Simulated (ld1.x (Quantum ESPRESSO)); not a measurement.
## Scattering properties, PAW potential for indium

ld1.x (Quantum ESPRESSO) 7.5 input, shortened:

```
&input
   title='In', zed=49., rel=1, dft='BLYP', iswitch=3,
   config='[Kr] 4d10 4f-2 5s2 5p1'
 /
 &inputp
   pseudotype=3, lpaw=.true., tm=.true., lloc=-1, rcloc=1.70,
   nlcc=.true., new_core_ps=.true.,
   which_augfun='BESSEL', rmatch_augfun=0.90
 /
8
5S  1  0   2.00   0.00  1.85  2.40  0.0
5S  1  0   0.00   0.40  1.85  2.40  0.0
4P  2  1   6.00   0.00  1.20  1.25  0.0
5P  3  1   1.00   0.00  1.20  1.25  0.0
4D  3  2  10.00   0.00  1.15  1.55  0.0
4D  3  2   0.00   1.40  1.15  1.55  0.0
4F  4  3  -2.00   0.10  1.70  2.60  0.0
4F  4  3  -2.00   2.40  1.70  2.60  0.0
 &test
   configts(1)='4p6 4d10 5s2 5p1'
 /
```

The phase is arctan(r·u′/u) with u = r·R(r), unwrapped; energies in Ry, scanned from -8 to 5 Ry. A pole is an energy at which the radial function vanishes at the test radius. The pseudo phase is shifted by a multiple of π to meet the all-electron one at the reference energy, and phase errors are pseudo minus all-electron; the curves can meet again beyond the range given. Levels narrower than the energy grid can be missing from the lists of poles. Where the grid stepped over a known ghost or core level, its pole and its step of π were put in at the level’s energy. n/a: not evaluated, since a narrow level or a reset projector energy made the automatic matching unsafe.

```csv
channel,radius (bohr),reference energy (Ry),"poles, all-electron","poles, pseudo",unbroken range about the reference energy with phases within 0.05 rad,phase error 1 Ry above the reference energy (rad)
s,2.86,-0.60,0.47,"-1.43, 0.47",above -1.4,+0.000
p,2.86,-0.18,1.55,1.55,n/a,n/a
d,2.86,-1.35,"-1.29, 3.55","-1.29, 3.55",the whole range,+0.000
f,2.86,0.10,2.77,2.77,below 4.0,+0.001
```

Note: ghost state, extra bound levels that the all-electron valence spectrum of the same l lacks: s at -19.5 eV. A true bound ghost makes a file unfit for plane-wave use.

Phases in the s channel:

| E (Ry) | all-electron | pseudo |
| --- | --- | --- |
| -8.00 | 1.440 | 4.582 |
| -7.76 | 1.438 | 4.580 |
| -7.52 | 1.436 | 4.577 |
| -7.28 | 1.433 | 4.575 |
| -7.04 | 1.430 | 4.572 |
| -6.80 | 1.428 | 4.569 |
| -6.56 | 1.425 | 4.566 |
| -6.32 | 1.421 | 4.563 |
| -6.08 | 1.418 | 4.559 |
| -5.84 | 1.414 | 4.556 |
| -5.60 | 1.410 | 4.551 |
| -5.36 | 1.406 | 4.547 |
| -5.12 | 1.401 | 4.542 |
| -4.88 | 1.396 | 4.537 |
| -4.64 | 1.390 | 4.531 |
| -4.40 | 1.384 | 4.525 |
| -4.16 | 1.377 | 4.518 |
| -3.92 | 1.369 | 4.510 |
| -3.68 | 1.359 | 4.501 |
| -3.44 | 1.349 | 4.490 |
| -3.20 | 1.337 | 4.478 |
| -2.96 | 1.322 | 4.464 |
| -2.72 | 1.305 | 4.446 |
| -2.48 | 1.283 | 4.424 |
| -2.24 | 1.255 | 4.396 |
| -2.00 | 1.216 | 4.357 |
| -1.76 | 1.162 | 4.302 |
| -1.52 | 1.076 | 4.214 |
| -1.28 | 0.922 | 0.923 |
| -1.04 | 0.590 | 0.591 |
| -0.80 | -0.156 | -0.156 |
| -0.56 | -0.909 | -0.909 |
| -0.32 | -1.246 | -1.246 |
| -0.08 | -1.405 | -1.405 |
| 0.16 | -1.495 | -1.495 |
| 0.40 | -1.556 | -1.556 |
| 0.64 | -1.602 | -1.602 |
| 0.88 | -1.640 | -1.640 |
| 1.12 | -1.674 | -1.674 |
| 1.36 | -1.707 | -1.707 |
| 1.60 | -1.741 | -1.741 |
| 1.84 | -1.780 | -1.779 |
| 2.08 | -1.825 | -1.825 |
| 2.32 | -1.883 | -1.883 |
| 2.56 | -1.964 | -1.963 |
| 2.80 | -2.085 | -2.084 |
| 3.04 | -2.289 | -2.289 |
| 3.28 | -2.665 | -2.666 |
| 3.52 | -3.268 | -3.273 |
| 3.76 | -3.815 | -3.822 |
| 4.00 | -4.128 | -4.135 |
| 4.24 | -4.300 | -4.306 |
| 4.48 | -4.404 | -4.410 |
| 4.72 | -4.473 | -4.478 |
| 4.96 | -4.523 | -4.528 |

Run time: the calculation behind this took 2.8 s on one thread (processor not recorded).
